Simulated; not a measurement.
Reactions of C2H6F2Ge, SMILES `C[C](F)(F)[GeH3]`.

Gas-phase electronic energies from the program, PBE0-D4/def2-TZVP geometries. CBS: MP2 limit from def2 TZ/QZ plus the TZ coupled-cluster correction, frozen cores. This one scheme is used for every species. DFT in def2-TZVPP. Triplets are unrestricted, without spin–orbit coupling. For Ge outer-core shells are correlated without core-valence functions, which leaves a few kJ/mol of doubt a bond. Scalar relativity is left out up to krypton. Each species was taken in one conformer, which may not be the lowest.

| reaction | r2SCAN-D4 (eV) |
| --- | --- |
| `C[C](F)(F)[GeH3]` → `[CH3][Ge]([CH3])([F])[F]` | -3.38 |
| `C[C](F)(F)[GeH3]` → `F[CH](F)[GeH3]` + `[CH2]` (triplet) | 4.61 |
| `C[C](F)(F)[GeH3]` → `[CH3][GeH2][CH](F)F` | -0.01 |
| `C[C](F)(F)[GeH3]` + `FCN[SiH2][SiH3]` → `[SiH3][SiH2][NH][GeH3]` + `CC(F)(F)CF` | -0.58 |
| `C[C](F)(F)[GeH3]` + `CO[SiH2]S[SiH2]O` → `CO[SiH2]S[SiH2]OC` + `F[CH](F)[GeH3]` | 1.06 |
| `C[C](F)(F)[GeH3]` + HCl → `C[C](F)(Cl)[GeH3]` + H–F | 0.11 |
| `C[C](F)(F)[GeH3]` + `O[SiH2]F` → `F[SiH2][O][GeH3]` + `CC(F)F` | -0.77 |
| `C[C](F)(F)[GeH3]` + H–F → `F[C](F)(F)[GeH3]` + CH₄ | -0.12 |
| `C[C](F)(F)[GeH3]` → `FC[CH2][GeH2][F]` | -1.14 |
| `C[C](F)(F)[GeH3]` + `CC(=N)S` → `C/N=C(\C)S` + `F[CH](F)[GeH3]` | 0.64 |

(1) Give the CCSD(T)/CBS values in the same order. (An estimate is asked.)

Largest T1 diagnostic: 0.013, for `CC(=N)S`.

## Answers

(1) Computed: -3.51, 4.83, -0.04, -0.67, 1.06, -0.04, -0.79, 0.10, -1.27, 0.63 eV.

Wall-clock times of runs on species here (2 to 17 atoms): PBE0-D4/def2-TZVPP single point (21 runs), 0.15 to 7.5 s each on 2 to 4 threads, plus one NVIDIA H100 GPU for 2 of the runs; CCSD(T)/def2-TZVPP single point (21 runs), 0.25 s to 5.8 min each on 2 to 4 threads, plus one NVIDIA H100 GPU for 3 of the runs. They ran on various AMD EPYC, Arm Neoverse and Intel Xeon processors (where recorded). Some hosts and some GPUs were shared, so the times are rough. The program was a development build.
